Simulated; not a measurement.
## Ligand exchange: CH7B2N + SiH2(SiH3)F → B2NH5 + CH7FSi2

Species: CH7B2N `BN(B)C`, singlet; SiH2(SiH3)F, singlet; B2NH5 `BNB`, singlet; CH7FSi2 `C[SiH2][SiH2]F`, singlet. The partners trade CH3 for H: N–CH3 and Si–H bonds give way to N–H and Si–CH3.

Shapes, held fixed at every level: PBE0-D4/def2-TZVP. Flexible molecules stand in one conformer, not always the lowest. Programs: an electronic-structure code. The zero-point and thermal change to 298 K, harmonic and unscaled (PBE0-D4/def2-TZVP), is +4.5 kJ/mol.

```csv
level,kind,ΔH(298 K) (kJ/mol),less CCSD(T)/CBS estimate
HF/def2-TZVPP,Hartree–Fock,-69.4,+0.6
SPW92/def2-TZVPP,LDA,-63.9,+6.1
B3LYP-D4/def2-TZVPP,global hybrid,-69.5,+0.5
r2SCAN0-D4/def2-TZVPP,global hybrid,-74.3,-4.3
B2PLYP/def2-TZVPP,double hybrid,-70.4,-0.4
CCSD/def2-SVP,coupled cluster or CI,-58.1,+11.9
CCSD/def2-TZVPP,coupled cluster or CI,-68.3,+1.7
CCSD(T)/CBS estimate,coupled cluster or CI,-70.0,0.0
```

The highest level, CCSD(T)/CBS estimate, gives ΔH(298 K) = -70.0 kJ/mol; the levels span -74.3 to -58.1. The column of differences is taken from that level and isn't an error. No measured value is set beside it here. The CBS estimate extrapolates MP2 from def2-TZVPP and def2-QZVPP and adds CCSD(T) − MP2 in the triple-zeta set, cores frozen.

Timing: 28 of the runs behind this (inputs of 8 to 11 atoms) needed 0.4 s to 1.9 min of wall time each (median 3 s), on 2 to 4 threads of AMD EPYC 7B13 or AMD EPYC 7R13 (where recorded), plus one NVIDIA H100 GPU for one of the runs. Some hosts and some GPUs were shared, so the times are rough. The program was a development build.
